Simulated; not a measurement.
Reactions of `C[Te][SiH](N)F`.

Computed with an electronic-structure code on PBE0-D4/def2-TZVP structures; ΔE is electronic, products minus reactants. CBS: MP2 limit from def2 TZ/QZ plus the TZ coupled-cluster correction, frozen cores. This one scheme is used for every species. Functionals use def2-TZVPP. Elements past krypton have def2 core potentials. For Ge, Te outer-core shells are correlated without core-valence functions, which leaves a few kJ/mol of doubt a bond. Scalar relativity is left out up to krypton. One conformer a species, not always the lowest.

```
                                                                     reaction  PBE0-D4 (kJ/mol)  PBE-D4 (kJ/mol)  B2PLYP (kJ/mol)  ωB97X-V (kJ/mol)  CCSD(T)/CBS(def2) (kJ/mol)
                         `C[Te][SiH](N)F` + `OBO` → `C[Te]B(O)O` + `N[SiH2]F`                21               21               15                17                          17
                       `C[Te][SiH](N)F` + `CC=N` → `C[Te]C(C)=N` + `N[SiH2]F`                72               63               63                70                          66
`C[Te][SiH](N)F` + `[NH2][GeH2][O]BF` → `[NH2][GeH2][O][SiH](N)F` + `C[Te]BF`                22               22               18                19                          16
                          `C[Te][SiH](N)F` + `CBO` → `N[SiH](O)F` + `CB[Te]C`                11               13                4                10                           0
                         `C[Te][SiH](N)F` + GeH₄ → `C[Te][GeH3]` + `N[SiH2]F`                -7               -5              -14                -9                         -10
      `C[Te][SiH](N)F` + `CS[SiH](N)F` → `N[Si@@H](F)S[Si@@H](N)F` + `C[Te]C`               -35              -34              -40               -40                         -42
                  `C[Te][SiH](N)F` + `C=C(F)S` → `C=C(F)[Te]C` + `N[SiH](F)S`               -22              -23              -30               -28                         -31
```

Largest T1 diagnostic: 0.013, for `CB[Te]C`.

Wall-clock times of runs on species here (5 to 13 atoms): PBE-D4/def2-TZVPP single point (20 runs), 0.8 to 17 s each on 2 to 4 threads, plus one NVIDIA H100 GPU for 2 of the runs; PBE0-D4/def2-TZVP vibrational analysis (13 runs), 17 s to 3.5 min each on 2 to 4 threads, plus one NVIDIA H100 GPU for one of the runs. They ran on various AMD EPYC and Arm Neoverse processors (where recorded). Some hosts and some GPUs were shared, and the program was a development build.
